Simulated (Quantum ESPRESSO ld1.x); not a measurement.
W VIII, configuration [Xe] 4f13 (the NIST ground configuration). Method: scalar-relativistic Kohn-Sham, LDA (Slater exchange, VWN5 correlation), spin-polarised, spherical densities, point nucleus; open shells are filled with parallel spins first; computed with ld1.x of Quantum ESPRESSO 7.5.

Normalised radial functions P(r) = r R(r), r in bohr:

```
   r/bohr * 4d down, o 5s up, + 5p up (the largest magnitude, 1.53, reaches the edge; | marks zero, & curves that meet)
 0.001757                             & o
 0.002306                             & o
 0.003052                             &  o
 0.004006                             &  o
 0.005258                             *+ o
 0.006901                             *+  o
 0.009058                             *+ o
  0.01189                             * +o
  0.01561                             |*o+
  0.02048                             o* +
  0.02689                           o | * +
  0.03529                         o   |  * +
  0.04633                        o    |    +*
  0.06129                        o    |  +     *
  0.08045                            o+            *
   0.1056                         +   |   o           *
   0.1386                      +      |       o      *
   0.1819                        +    |     o *
   0.2388                        *  o |+
   0.3135          *        o         |        +
   0.4115  *                o         |         +
   0.5401   *                         |o+
   0.7089            *      +         |              o
   0.9379          +          *       |                    o
    1.231           +              *  |                o
    1.616                  +         *|       o
    2.121                        +    *  o
    2.784                            +&
    3.654                             &
```

4d down: eigenvalue -343.46 eV, 1 radial node at r = 0.219 bohr, <r> = 0.509 bohr, 90 % of the charge inside 0.762 bohr. 5s up: eigenvalue -176.46 eV, 4 radial nodes at r = 0.0218, 0.0872, 0.226, 0.529 bohr, <r> = 1.02 bohr, 90 % of the charge inside 1.46 bohr. 5p up: eigenvalue -137.32 eV, 3 radial nodes at r = 0.0790, 0.229, 0.568 bohr, <r> = 1.16 bohr, 90 % of the charge inside 1.66 bohr.

Run time: the calculation behind this took 0.8 s of wall time on one thread (processor not recorded).
